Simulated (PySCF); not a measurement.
H₆Cl₃NSi₃ (SMILES N[SiH2][SiH2][Si](Cl)(Cl)Cl), singlet, geometry from GFN2-xTB, atoms displaced at random by about 0.03 Å a coordinate.

Input for PySCF:
```python
from pyscf import gto, scf, dft

mol = gto.Mole()
mol.atom = '''
    Si    0.761742   -0.226398   -0.394170
    Cl    1.008633    1.479324   -1.528000
    Cl    2.602263   -1.179625   -0.466895
    Cl   -0.479723   -1.444244   -1.361770
    Si   -0.029552    0.178003    1.795999
    Si   -2.231242    0.803333    1.827171
    N    -2.761473    0.853526    0.195428
    H     0.179999   -1.046303    2.567888
    H     0.801922    1.194194    2.400155
    H    -3.049355   -0.067915    2.651269
    H    -2.533992    2.192691    2.260249
    H    -3.693906    1.196794   -0.029565
    H    -2.565473    0.115916   -0.377991
'''
mol.basis = 'sto-3g'
mol.charge = 0
mol.spin = 0
mol.verbose = 4
mol.build()

mf = dft.RKS(mol)
mf.xc = 'b3lyp'
mf.kernel()
g = mf.nuc_grad_method()
grad = g.kernel()
```

Question: Predict the total energy from B3LYP/STO-3G, gradient (PySCF).

Answer: -2281.766820 Ha

Question: What Mulliken (on the basis functions themselves) charges in atom order does B3LYP/STO-3G, gradient give?

Answer: Si1 0.73, Cl2 -0.29, Cl3 -0.30, Cl4 -0.30, Si5 0.31, Si6 0.59, N7 -0.62, H8 -0.10, H9 -0.10, H10 -0.14, H11 -0.13, H12 0.17, H13 0.18

Question: Give the number of basis functions at the level B3LYP/STO-3G, gradient.

Answer: 65

Question: Estimate the nuclear repulsion energy that B3LYP/STO-3G, gradient returns for this input.

Answer: 827.1193 Eh

Question: Roughly what does it cost on one core?

Answer: roughly 17 core-seconds.
